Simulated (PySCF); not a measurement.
Geometry:
```csv
atom,x (Å),y (Å),z (Å)
C1,-2.243,-1.982,-1.640
C2,-1.845,-0.942,-1.157
P3,-1.374,0.551,-0.367
C4,0.194,0.193,0.499
C5,1.318,-0.391,-0.343
C6,2.570,-0.663,0.475
B7,-2.736,1.476,1.036
F8,-1.989,2.568,1.367
F9,-3.875,1.730,0.359
F10,-2.813,0.523,2.000
H11,-2.595,-2.902,-2.074
H12,-0.981,1.352,-1.469
H13,0.476,1.155,0.961
H14,-0.086,-0.474,1.332
H15,0.968,-1.323,-0.818
H16,1.553,0.303,-1.169
H17,2.952,0.258,0.943
H18,2.370,-1.386,1.282
H19,3.373,-1.078,-0.153
```

Geometry: PBE0-D3(BJ)/def2-SVP; GIAO shifts from PySCF 2.14.0 with density-fitted response routines, gas phase, non-relativistic, averaged over equivalent atoms.

At B3LYP/pcSseg-1 (222 basis functions, 46 s wall time on 1 thread of an Arm Neoverse V2, shared host):
| atoms | δ (ppm) |
| --- | --- |
| C1 | 104.1 |
| C2 | 71.7 |
| C5 | 25.5 |
| C4 | 24.7 |
| C6 | 17.9 |
| P3 | -82.0 |
| B7 | 1.4 |
| F8/F9/F10 | -131.0 |
| H12 | 4.50 |
| H11 | 2.79 |
| H15 | 1.83 |
| H14 | 1.62 |
| H13 | 1.50 |
| H16 | 1.19 |
| H17/H18/H19 | 1.17 |

δ = σ(ref) − σ, references computed at the same level: TMS for $^{13}$C (179.24 ppm), $^{1}$H (31.38 ppm); H3PO4 for $^{31}$P (297.42 ppm); $^{11}$B (97.83 ppm) against BF3·OEt2; CFCl3 for $^{19}$F (171.94 ppm).

Question: Estimate the result of repeating the calculation with PBE0/pcSseg-1.

Answer: 
```
      atoms  δ at PBE0/pcSseg-1  change
         C1               106.6    +2.5
         C2                72.5    +0.8
         C5                23.9    -1.6
         C4                22.9    -1.8
         C6                17.2    -0.7
         P3               -92.9   -10.9
         B7                 1.2    -0.2
  F8/F9/F10              -127.7    +3.3
        H12                4.61   +0.11
        H11                2.88   +0.09
        H15                1.80   -0.03
        H14                1.64   +0.02
        H13                1.49   -0.01
        H16                1.17   -0.02
H17/H18/H19                1.15   -0.02
```

Referencing at the same level of theory: $^{13}$C (σref 184.41), $^{1}$H (σref 31.27) against TMS; $^{31}$P (σref 310.13) vs H3PO4; BF3·OEt2 for $^{11}$B (σref 100.73); $^{19}$F (σref 177.25) vs CFCl3.

The largest change is at P3 (phosphorus bonded to 2 C, B, H). Cost: 222 basis functions, 60 s wall time on 1 thread of an Arm Neoverse V2, shared host. The order of the carbon signals is the same at both levels.

Unscaled 19F shifts against computed CFCl3 carry errors that often reach 10 to 50 ppm. Experimental scales use liquid or dissolved standards, which lie at an offset from isolated H3PO4.
